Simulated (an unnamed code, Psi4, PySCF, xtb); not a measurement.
Noncovalent pair: C2H2 (SMILES C#C) (first 4 atoms) with H4OSi (SMILES O[SiH3]); geometry from B3LYP-D3(BJ)/def2-TZVP, rigid monomers moved along the line of their centres of mass till C1···H7 is 2.71 Å.
(charge 0, multiplicity 1):
```xyz
10

C      0.135     0.803     0.537
C      0.225    -0.389     0.456
H      0.058     1.861     0.606
H      0.309    -1.446     0.381
O     -1.126    -0.107     3.821
Si     0.165    -0.053     4.844
H     -0.937    -0.035     2.877
H      1.120    -1.162     4.589
H     -0.383    -0.178     6.210
H      0.914     1.224     4.724
```

| level | interaction energy (meV) | minus MP2/CBS(aug-cc-pV(D+d)Z, aug-cc-pV(T+d)Z) + ΔCCSD(T)/aug-cc-pV(D+d)Z | cost |
|---|---|---|---|
| GFN-FF | -105.8 | 28.2 | - |
| HF/3-21G (no counterpoise) | -138.9 | -4.8 | - |
| HF/6-31G* | -93.9 | 40.1 | - |
| HF/aug-cc-pV(D+d)Z | -76.1 | 57.9 | - |
| HF/aug-cc-pV(T+d)Z | -78.6 | 55.5 | - |
| BP86/6-31G* (no counterpoise) | -135.6 | -1.6 | - |
| r2SCAN-D4/def2-TZVPPD | -146.6 | -12.6 | ×2 |
| B3LYP/6-31G* (no counterpoise) | -157.8 | -23.7 | - |
| B3LYP/def2-TZVPPD | -88.8 | 45.2 | ×1 |
| B3LYP-D3(BJ)/def2-TZVPPD | -148.8 | -14.7 | ×1 |
| PBE0/def2-TZVPPD | -113.5 | 20.5 | ×1 |
| M06-2X/6-31G* (no counterpoise) | -172.7 | -38.7 | - |
| MP2/6-31G* | -113.8 | 20.2 | - |
| MP2/aug-cc-pV(D+d)Z | -121.4 | 12.6 | - |
| MP2/aug-cc-pV(T+d)Z | -133.7 | 0.4 | ×1 |
| SCS-MP2/aug-cc-pV(D+d)Z | -106.4 | 27.7 | - |
| SCS-MP2/aug-cc-pV(T+d)Z | -117.2 | 16.8 | - |
| CCSD/aug-cc-pV(D+d)Z | -109.4 | 24.7 | - |
| MP2/CBS(aug-cc-pV(D+d)Z, aug-cc-pV(T+d)Z) + ΔCCSD(T)/aug-cc-pV(D+d)Z | -134.0 | 0.0 | ×10 |
| SAPT0/jun-cc-pV(D+d)Z | -122.7 | 11.3 | - |

 The comparison column counts from a level with limits of its own.

The rows run from -172.7 (M06-2X/6-31G* (no counterpoise)) to -76.1 meV (HF/aug-cc-pV(D+d)Z). From aug-cc-pV(D+d)Z to aug-cc-pV(T+d)Z MP2 changes by -12.2. The dispersion term adds -60.0 in B3LYP-D3(BJ).

Monomers are frozen at their geometry in the pair; levels with a basis set take the counterpoise correction. Rows marked so take none.

Correlated levels freeze the cores. CBS(a, b) extrapolates the correlation energy as X⁻³ and adds the Hartree–Fock energy of set b. Rows in 3-21G, 6-31G* carry no dispersion term and start afresh at each structure (6-31G* with six Cartesian d functions). MP2/6-31G* freezes PySCF's default core.

The values were computed with the unnamed code (Gaussian orbitals); Psi4 for SAPT; PySCF for 3-21G rows, 6-31G* rows, the dispersion terms; xtb for the GFN methods.

Costs are rough ratios of core time to PBE/def2-TZVPPD (about 7 s over the structures, on one shared machine); a dash marks a level with no comparable run of its own.

The unnamed code is a quantum-chemistry and plane-wave program.
